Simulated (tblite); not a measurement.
Species: C5H9ClSi.
Geometry (GFN2-xTB, Å), atoms numbered from 1 in this order:
```xyz
16
C5H9ClSi angstrom
Cl    -0.924   -3.255    0.083
Si    -0.345   -1.392    0.636
C     -1.648   -0.102    0.139
C     -1.045    1.219   -0.233
C      0.237    1.533   -0.325
C      1.427    0.658   -0.067
C      1.185   -0.829   -0.328
H     -0.101   -1.413    2.082
H     -2.238   -0.458   -0.712
H     -2.371    0.070    0.941
H     -1.775    1.989   -0.455
H      0.491    2.550   -0.597
H      1.737    0.796    0.975
H      2.254    1.009   -0.691
H      1.029   -0.979   -1.398
H      2.081   -1.390   -0.060
```

Computed with GFN2-xTB (tblite): harmonic, unscaled wavenumbers at the GFN2-xTB geometry, gas phase. Errors from tens to a few hundred cm⁻¹ against measured bands are possible. Modes of hydrogen on silicon can be 10 to 20 % off. One conformer, not necessarily the lowest.

Harmonic wavenumbers (cm⁻¹): 49.6, 122.7, 142.2, 216.9, 267.8, 345.2, 427.2, 493.4, 604.0, 627.8, 666.7, 691.6, 712.4, 784.4, 808.9, 823.4, 900.1, 934.5, 956.1, 1009.9, 1110.9, 1120.2, 1127.7, 1185.3, 1229.9, 1285.1, 1302.5, 1344.6, 1371.4, 1452.7, 1471.4, 1484.9, 1741.1, 2223.6, 2923.6, 2929.3, 2960.0, 2962.9, 2967.8, 2988.6, 3027.6, 3050.6.

A = 3648, B = 1165, C = 950.0 MHz; mass 132.016 u (most abundant isotopes); point group C1, symmetry number 1.

What is the zero-point energy?

½Σν̃ = 27423 cm⁻¹ = 328.05 kJ/mol.

What is S at 400 K and 1 bar for an ideal gas of classical rigid rotors and harmonic oscillators?

Translation 175.86, rotation 124.03, vibration 119.39: S = 419.3 J/(mol K).

And Cp and H(400 K) − H(0)?

Cp = 169.92 J/(mol K), of which vibrations give 136.66 (their classical limit is 42 R = 349.2); H(400 K) − H(0) = 39.27 kJ/mol without the zero-point energy, 25.97 from vibrations.

Blend soft modes into free rotors: weight 1/[1 + (100 cm⁻¹/ν̃)⁴] for the oscillator and the rest for a rotor with moment μB/(μ + B), μ = h/(8π²ν), B = 10⁻⁴⁴ kg m². What vibrational entropy results?

111.87 J/(mol K) in place of 119.39, which changes −T·S at 400 K by +3.01 kJ/mol.

Which modes carry the vibrational entropy at 400 K?

49.6 cm⁻¹: 22.66; 122.7 cm⁻¹: 15.18; 142.2 cm⁻¹: 13.98; 216.9 cm⁻¹: 10.59; 267.8 cm⁻¹: 8.94; 345.2 cm⁻¹: 7.03 J/(mol K); the other 36 give 41.02 together.

Hindered rotation and anharmonicity are outside this model. Other conformers, if any are populated, would add a mixing term that is left out. The structure is chiral; the term R ln 2 for an equal mix with its mirror image is left out.

Hardware: Arm Neoverse V1, one thread, shared host with 32 logical CPUs at a one-minute load of 20. Cost: 0.61 s. This covers the Hessian and the dipole derivatives.
